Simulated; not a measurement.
C₂F₃, charge +1, singlet, at a GFN2-xTB geometry (a state made from the parent by changing its charge); CCSD/aug-cc-pVDZ.

The input:
Input:
```yaml
crystal:
  periodic: [false, false, false]
  atoms:
    - {symbol: F, position_ang: [1.15534573, -0.27859123, 1.65921878]}
    - {symbol: C, position_ang: [0.64791534, -0.21945991, 0.54912857]}
    - {symbol: C, position_ang: [-0.30479253, 0.09007091, -0.33774232]}
    - {symbol: F, position_ang: [-0.22913886, 1.14836299, -1.06021752]}
    - {symbol: F, position_ang: [-1.15495540, -0.78351243, -0.73992543]}
basis:
  gaussian:
    orbitals: aug-cc-pVDZ
    fitting: {mean_field: cc-pVTZ-JKFIT, correlation: cc-pVTZ-RIFIT}
total_charge: 1
magnetization: {spin_polarized: false}
correlation: {method: ccsd}
```

Predict the main parts of the log of this run.


```
Functional definition: HF
395 factors; integrals over basis functions are off by at most 2.2e-1 eV
405 factors; integrals over basis functions are off by at most 4.2e-1 eV
mean field evaluation 1: about -10161.5948 eV, gradient 4.9e1 eV
mean field evaluation 2: about -10164.1112 eV, gradient 3.4e1 eV
mean field evaluation 4: about -10165.8916 eV, gradient 1.2e0 eV
mean field evaluation 8: about -10165.8999 eV, gradient 1.3e-6 eV
mean field -10165.89993913 eV, -373.5899320685 hartree, gradient 1.3e-6 eV, S^2 0.000000; 0 other end points of the search recorded, 0 dependent functions left out; unrestricted orbitals would lower it
mean field evaluation 16: about -10165.9084 eV, gradient 2.9e0 eV
5 core orbitals not correlated
reference -10165.89993913 eV, -373.5899320685 hartree; 14, 14 occupied and 96, 96 virtual orbitals, 405 factors
second order -22.58826810 eV of doubles, -0.00000000 eV of singles
cycle   1  -22.24911100 eV  change    3.4e-1 eV  update   1.4e-1
cycle   2  -22.88060187 eV  change   -6.3e-1 eV  update   4.8e-2
cycle   3  -23.06785128 eV  change   -1.9e-1 eV  update   2.8e-2
cycle   4  -23.06163774 eV  change    6.2e-3 eV  update   8.1e-3
cycle   5  -23.05135411 eV  change    1.0e-2 eV  update   4.1e-3
cycle   6  -23.05367027 eV  change   -2.3e-3 eV  update   1.4e-3
cycle   7  -23.05459482 eV  change   -9.2e-4 eV  update   7.6e-4
cycle   8  -23.05410973 eV  change    4.9e-4 eV  update   3.0e-4
cycle   9  -23.05418164 eV  change   -7.2e-5 eV  update   1.3e-4
cycle  10  -23.05431119 eV  change   -1.3e-4 eV  update   5.1e-5
cycle  11  -23.05425916 eV  change    5.2e-5 eV  update   1.8e-5
cycle  12  -23.05426928 eV  change   -1.0e-5 eV  update   7.4e-6
Total energy: -10188.95420841 eV, -374.4371608380 hartree
```
